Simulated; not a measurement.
The numbers below are computed, except where a source is named.
Spin polarisation of the 5f7 shell in Am+. Start: [Rn] 5f(up 3.5, down 3.5) 7s(up 0.5, down 0.5); electrons of 5f are moved from spin down to spin up, other shells keep equal spins. Level of theory: scalar-relativistic Kohn-Sham, LDA (Slater exchange, Perdew-Wang correlation), spin-polarised, spherical densities, finite nucleus; Fermi nuclear charge, rms radius of each element as measured or else 0.836 A^(1/3) + 0.57 fm (a radial shooting solver on a logarithmic mesh with Libxc functionals).

moment (Bohr magnetons) = 0: E - E(0) (eV) 0.000; e(5f up) (eV) -9.050; e(5f down) (eV) -9.050; 7s down minus up (eV) 0.000; 6p down minus up (eV) 0.000
moment (Bohr magnetons) = 1: E - E(0) (eV) -0.122; e(5f up) (eV) -9.283; e(5f down) (eV) -8.795; 7s down minus up (eV) 0.075; 6p down minus up (eV) 0.370
moment (Bohr magnetons) = 2: E - E(0) (eV) -0.488; e(5f up) (eV) -9.493; e(5f down) (eV) -8.517; 7s down minus up (eV) 0.150; 6p down minus up (eV) 0.742
moment (Bohr magnetons) = 3: E - E(0) (eV) -1.098; e(5f up) (eV) -9.681; e(5f down) (eV) -8.218; 7s down minus up (eV) 0.226; 6p down minus up (eV) 1.114
moment (Bohr magnetons) = 4: E - E(0) (eV) -1.952; e(5f up) (eV) -9.845; e(5f down) (eV) -7.894; 7s down minus up (eV) 0.303; 6p down minus up (eV) 1.489
moment (Bohr magnetons) = 5: E - E(0) (eV) -3.050; e(5f up) (eV) -9.983; e(5f down) (eV) -7.546; 7s down minus up (eV) 0.383; 6p down minus up (eV) 1.866
moment (Bohr magnetons) = 6: E - E(0) (eV) -4.390; e(5f up) (eV) -10.092; e(5f down) (eV) -7.171; 7s down minus up (eV) 0.466; 6p down minus up (eV) 2.245
moment (Bohr magnetons) = 7: E - E(0) (eV) -5.972; e(5f up) (eV) -10.169; e(5f down) (eV) -6.766; 7s down minus up (eV) 0.553; 6p down minus up (eV) 2.629

At moment 7 the spin-polarisation energy is -5.972 eV and the 5f exchange splitting 3.403 eV, that is 0.486 eV per Bohr magneton; E = -I m^2/4 would give I = 0.488 eV.

Cost: 8 timed runs behind this took 0.38 to 0.58 s of wall time each (median 0.43 s), on one thread (processor not recorded).
